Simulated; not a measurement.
## Nudged elastic band run: BBrFH3

Input file:

```yaml
crystal:
  periodic: [false, false, false]
  atoms:
    - { symbol: B, position_ang: [-0.007573, 0.301353, -0.065902] }
    - { symbol: F, position_ang: [-0.016176, 0.713718, 1.193146] }
    - { symbol: H, position_ang: [1.06329, 0.202155, -0.616893] }
    - { symbol: H, position_ang: [-1.073863, 0.13271, -0.608865] }
    - { symbol: Br, position_ang: [0.093926, -2.645766, 0.879434] }
    - { symbol: H, position_ang: [0.085095, -1.98737, 2.14138] }
basis:
  gaussian: { orbitals: def2-SVP }
hamiltonian:
  xc: pbe0
neb:
  order_check: false
  images: 9
  f_tol: 0.05
  max_iterations: 60
  initial_path: linear
  final_atoms:
    - { symbol: B, position_ang: [0.01592036, -0.39835758, -0.11311491] }
    - { symbol: F, position_ang: [0.00906014, 0.11426416, 1.68466357] }
    - { symbol: H, position_ang: [1.0575917, 0.09046021, -0.45584844] }
    - { symbol: H, position_ang: [-1.05930733, 0.02098289, -0.44410563] }
    - { symbol: Br, position_ang: [0.08153756, -2.34023383, 0.23971481] }
    - { symbol: H, position_ang: [0.03989656, -0.77031585, 2.01099061] }
```

Command:

```bash
$ dft run input.yaml --threads 1 --pin off --max-ram 2048MiB --backend cpu --events-out ev --progress --plain --runs-dir out
```

Output, in part (warnings, iteration lines, the closing report on the highest movable image, with atoms numbered from 0):

```
NEB end point (image 0): max|allowed force component| = 8.206e-3 eV/Å (the criterion of neb.relax_end_points is 1.000e-2)
NEB end point (image 10): max|allowed force component| = 2.188e-2 eV/Å (the criterion of neb.relax_end_points is 1.000e-2)
NEB iter   1: max|band force component| = 4.606e0 eV/Å  barrier→ = 2.4322 eV  barrier← = 1.8890 eV  Δτ_max = 0.2000 Å  (268 SCF iters)
NEB iter   2: max|band force component| = 3.655e0 eV/Å  barrier→ = 1.9892 eV  barrier← = 1.4459 eV  Δτ_max = 0.2000 Å  (265 SCF iters)
NEB iter   3: max|band force component| = 8.894e0 eV/Å  barrier→ = 1.0780 eV  barrier← = 0.5348 eV  Δτ_max = 0.1020 Å  (288 SCF iters)
NEB iter   4: max|band force component| = 1.272e0 eV/Å  barrier→ = 0.8743 eV  barrier← = 0.3311 eV  Δτ_max = 0.1852 Å  (257 SCF iters)
NEB iter   5: max|band force component| = 1.458e0 eV/Å  barrier→ = 0.8127 eV  barrier← = 0.2694 eV  Δτ_max = 0.0967 Å  (257 SCF iters)
NEB iter   6: max|band force component| = 4.923e-1 eV/Å  barrier→ = 0.8146 eV  barrier← = 0.2714 eV  CI = image 7  Δτ_max = 0.0343 Å  (257 SCF iters)
NEB iter   7: max|band force component| = 1.598e-1 eV/Å  barrier→ = 0.8013 eV  barrier← = 0.2580 eV  CI = image 7  Δτ_max = 0.0416 Å  (248 SCF iters)
NEB iter   8: max|band force component| = 1.070e-1 eV/Å  barrier→ = 0.8008 eV  barrier← = 0.2576 eV  CI = image 7  Δτ_max = 0.0119 Å  (245 SCF iters)
NEB iter   9: max|band force component| = 3.058e-2 eV/Å  barrier→ = 0.8006 eV  barrier← = 0.2574 eV  CI = image 7  Δτ_max = 0.0000 Å  (436 SCF iters)
Total energy: -73465.50717255 eV, -2699.8075918818 hartree
Atom 0 at     0.010233    -0.190473     0.043115 Å, force    -0.000644     0.010657    -0.009470 eV/Å
Atom 1 at     0.006901     0.168363     1.520992 Å, force    -0.000187     0.003946    -0.003651 eV/Å
Atom 2 at     1.062433     0.071614    -0.471570 Å, force     0.000890    -0.002847     0.007058 eV/Å
Atom 3 at    -1.062300     0.003306    -0.459723 Å, force    -0.000504    -0.002781     0.006935 eV/Å
Atom 4 at     0.081432    -2.309117     0.617713 Å, force     0.000065    -0.001108     0.005746 eV/Å
Atom 5 at     0.046000    -1.026894     1.671773 Å, force     0.000379    -0.007867    -0.006618 eV/Å
Dipole moment:     0.002696    -0.059472     0.144051 e Å
```

The run converged. Another band between the same ends (9 images) ends at a top of the same energy, where a vibrational analysis finds 1 clearly imaginary mode. The orbitals stay closed-shell, which can raise the energy where a bond breaks towards radicals; this wasn't checked here.

Final band (atoms are numbered from 1 in the order of the input):

```tsv
image	path coordinate (Å)	energy (kcal/mol)	Br5–H6 (Å)	B1–Br5 (Å)	F2–H6 (Å)
0	0.00	0.0	1.42	3.10	2.86
1	0.22	0.1	1.42	3.07	2.59
2	0.44	0.5	1.42	2.99	2.36
3	0.66	1.4	1.43	2.86	2.14
4	0.88	3.6	1.43	2.68	1.92
5	1.10	8.0	1.45	2.49	1.69
6	1.32	14.5	1.52	2.32	1.45
7	1.54	18.5	1.66	2.20	1.21
8	1.76	15.7	1.87	2.09	1.03
9	1.98	13.1	2.11	2.02	0.97
10	2.20	12.5	2.37	1.97	0.94
```

The run took 3.6 min on 1 thread of Arm Neoverse V1 (shared host), peak memory 0.17 GiB.
